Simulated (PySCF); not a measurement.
The aim was a calculation of ClSe, doublet, at a GFN2-xTB geometry (the spin is typed, not shown lowest) with WB97X/aug-cc-pVDZ (PySCF).

The PySCF input:
```python
from pyscf import gto, scf, dft

mol = gto.Mole()
mol.atom = '''
    Se   -0.000000   -0.000000   -0.703504
    Cl    0.000000    0.000000    1.407008
'''
mol.basis = 'aug-cc-pvdz'
mol.charge = 0
mol.spin = 1
mol.verbose = 3
mol.build()

mf = dft.UKS(mol)
mf.xc = 'wb97x'
mf.omega = 0.5669
mf.kernel()
```

It wrote (shortened):

```
converged SCF energy = -2861.74750519752  <S^2> = 0.755566  2S+1 = 2.0055583
```

### Question
Why isn't this the intended calculation, and what should change?

### Answer
Omega was given in inverse ångström, but PySCF reads inverse bohr. The run ends without an error, but with the wrong result: -2861.74751 Eh against -2861.73402 Eh for the correct input (-8.46 kcal/mol). <S^2> barely moves (0.756 in place of 0.754) and gives no warning. Mend: drop the line or give bohr^-1.
```diff
 mf.xc = 'wb97x'
-mf.omega = 0.5669
 mf.kernel()
```
